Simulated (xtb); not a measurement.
xtb input (GFN2-xTB):

```bash
xtb mol.xyz --gfn 2 --sp --chrg -1 --uhf 0
```
mol.xyz:
```
3

F     -0.00000000    -0.00000000    -1.14968044
H      0.00000000     0.00000000     0.00000000
F      0.00000000     0.00000000     1.14968044
```

End of the output:

```
         :::::::::::::::::::::::::::::::::::::::::::::::::::::
         ::                     SUMMARY                     ::
         :::::::::::::::::::::::::::::::::::::::::::::::::::::
         :: total energy             -10.203223621279 Eh    ::
         :: gradient norm              0.003997419952 Eh/a0 ::
         :: HOMO-LUMO gap             16.865629904197 eV    ::
         ::.................................................::
         :: SCC energy               -10.207529880442 Eh    ::
         :: -> isotropic ES            0.233398512037 Eh    ::
         :: -> anisotropic ES          0.000844186979 Eh    ::
         :: -> anisotropic XC         -0.001481384250 Eh    ::
         :: -> dispersion             -0.000334753560 Eh    ::
         :: repulsion energy           0.004306259163 Eh    ::
         :: add. restraining           0.000000000000 Eh    ::
         :: total charge              -1.000000000000 e     ::
         :::::::::::::::::::::::::::::::::::::::::::::::::::::

           -------------------------------------------------
          |                Property Printout                |
           -------------------------------------------------

    * Orbital Energies and Occupations

         #    Occupation            Energy/Eh            Energy/eV
      -------------------------------------------------------------
         1        2.0000           -0.4591412             -12.4939
         2        2.0000           -0.4397405             -11.9659
         3        2.0000           -0.2318881              -6.3100
         4        2.0000           -0.1715084              -4.6670
         5        2.0000           -0.1715084              -4.6670
         6        2.0000           -0.1688252              -4.5940
         7        2.0000           -0.1688252              -4.5940
         8        2.0000           -0.1601264              -4.3573 (HOMO)
         9                          0.4596741              12.5084 (LUMO)
      -------------------------------------------------------------
                  HL-Gap            0.6198005 Eh           16.8656 eV
             Fermi-level            0.1497738 Eh            4.0756 eV

     #   Z          covCN         q      C6AA      α(0)
     1   9 F        0.638    -0.698    17.947     4.999
     2   1 H        1.276     0.396     0.481     1.082
     3   9 F        0.638    -0.698    17.947     4.999

 Mol. C6AA /au·bohr⁶  :         83.502696
 Mol. C8AA /au·bohr⁸  :       1395.757539
 Mol. α(0) /au        :         11.080663

Wiberg/Mayer (AO) data.
largest (>0.10) Wiberg bond orders for each atom

 ---------------------------------------------------------------------------
     #   Z sym  total        # sym  WBO       # sym  WBO       # sym  WBO
 ---------------------------------------------------------------------------
     1   9 F    0.513 --     2 H    0.422
     2   1 H    0.843 --     3 F    0.422     1 F    0.422
     3   9 F    0.513 --     2 H    0.422
Note: The following floating-point exceptions are signalling: IEEE_DENORMAL
normal termination of xtb
 ---------------------------------------------------------------------------

Topologies differ in total number of bonds
Writing topology from bond orders to xtbtopo.mol

molecular dipole:
                 x           y           z       tot (Debye)
 q only:        0.000       0.000      -0.000
   full:       -0.000      -0.000      -0.000       0.000
molecular quadrupole (traceless):
                xx          xy          yy          xz          yz          zz
 q only:        3.294       0.000       3.294       0.000       0.000      -6.588
  q+dip:        3.702       0.000       3.702      -0.000       0.000      -7.404
   full:        3.685       0.000       3.685      -0.000       0.000      -7.369

           -------------------------------------------------
          | TOTAL ENERGY              -10.203223621279 Eh   |
          | GRADIENT NORM               0.003997419952 Eh/α |
          | HOMO-LUMO GAP              16.865629904197 eV   |
           -------------------------------------------------

------------------------------------------------------------------------
------------------------------------------------------------------------
 total:
 SCF:
```

It need not be the lowest isomer of its formula.
